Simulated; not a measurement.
**Relative stability**

The two ends of one reaction step of C₂H₇NSi, closed shell (PBE0-D4/def2-TZVP).

A:

```xyz
11
angstrom
H -0.8872 2.1039 -0.5374
C 1.2284 0.6150 -0.7321
C 0.0610 0.3427 -0.1347
Si -0.1890 -1.3346 0.6611
N -0.9577 1.2693 0.0258
H 1.4330 1.5836 -1.1828
H 2.0181 -0.1226 -0.7716
H -0.2459 -1.2189 2.1427
H -1.4883 -1.9111 0.2109
H 0.9229 -2.2318 0.2643
H -1.8955 0.9045 0.0538
```

B:

```json
{"atom": "H1", "x (Å)": "0.7444", "y (Å)": "1.9594", "z (Å)": "-1.1706"}
{"atom": "C2", "x (Å)": "0.9543", "y (Å)": "1.0258", "z (Å)": "-0.6471"}
{"atom": "C3", "x (Å)": "-0.3244", "y (Å)": "0.3849", "z (Å)": "-0.2030"}
{"atom": "Si4", "x (Å)": "-0.2257", "y (Å)": "-1.2623", "z (Å)": "0.7408"}
{"atom": "N5", "x (Å)": "-1.4257", "y (Å)": "0.9626", "z (Å)": "-0.4714"}
{"atom": "H6", "x (Å)": "1.6018", "y (Å)": "1.2278", "z (Å)": "0.2121"}
{"atom": "H7", "x (Å)": "1.5108", "y (Å)": "0.3546", "z (Å)": "-1.3090"}
{"atom": "H8", "x (Å)": "0.5559", "y (Å)": "-1.0967", "z (Å)": "1.9957"}
{"atom": "H9", "x (Å)": "-1.6132", "y (Å)": "-1.6887", "z (Å)": "1.0608"}
{"atom": "H10", "x (Å)": "0.4449", "y (Å)": "-2.2988", "z (Å)": "-0.0892"}
{"atom": "H11", "x (Å)": "-2.2234", "y (Å)": "0.4315", "z (Å)": "-0.1191"}
```

Basis: def2-TZVPP; cores frozen in the correlated methods. B3LYP uses VWN-RPA correlation.

Question: Which structure is lower at CCSD(T), and by how much? (Judge from chemistry; the value comes from the calculation.)

Answer: By the calculation: B, by 0.067 eV (electronic energy, against the other). By their contacts, A is C₂H₇NSi (C=C(N)[SiH3]) and B is C₂H₇NSi (CC(=N)[SiH3]).

Question: Do the other methods give the same order? (A judgement: the text doesn't fix the answer.)

Answer: The calculation gives: Not all: SPW92, PBE-D4, r2SCAN-D4, PBE0-D4, B3LYP-D4, r2SCAN0-D4, BHLYP-D4, CAM-B3LYP-D4, PBE-QIDH give the other order.

```json
{"method": "SPW92", "E(B) − E(A) (eV)": "0.123"}
{"method": "PBE-D4", "E(B) − E(A) (eV)": "0.003"}
{"method": "BLYP-D4", "E(B) − E(A) (eV)": "-0.019"}
{"method": "r2SCAN-D4", "E(B) − E(A) (eV)": "0.016"}
{"method": "B97M-V", "E(B) − E(A) (eV)": "-0.035"}
{"method": "PBE0-D4", "E(B) − E(A) (eV)": "0.022"}
{"method": "B3LYP-D4", "E(B) − E(A) (eV)": "0.005"}
{"method": "r2SCAN0-D4", "E(B) − E(A) (eV)": "0.036"}
{"method": "BHLYP-D4", "E(B) − E(A) (eV)": "0.017"}
{"method": "CAM-B3LYP-D4", "E(B) − E(A) (eV)": "0.012"}
{"method": "wB97X-V", "E(B) − E(A) (eV)": "-0.041"}
{"method": "wB97M-V", "E(B) − E(A) (eV)": "-0.011"}
{"method": "B2PLYP", "E(B) − E(A) (eV)": "-0.020"}
{"method": "PBE-QIDH", "E(B) − E(A) (eV)": "0.009"}
{"method": "RPA on PBE", "E(B) − E(A) (eV)": "-0.114"}
{"method": "HF", "E(B) − E(A) (eV)": "-0.048"}
{"method": "MP2", "E(B) − E(A) (eV)": "-0.020"}
{"method": "CCSD", "E(B) − E(A) (eV)": "-0.062"}
{"method": "CCSD(T)", "E(B) − E(A) (eV)": "-0.067"}
```

The T1 diagnostic stays at or below 0.013.

For scale, one of the runs: CCSD(T)/def2-TZVPP, 233 basis functions, launched by `dft run in.yaml --threads 4 --pin off --events-out ev --progress --plain --max-ram 9574MiB`. The run took 77 s on 4 CPU threads of an Arm Neoverse V1 (shared host), with 4.1 GiB of host memory at its peak.
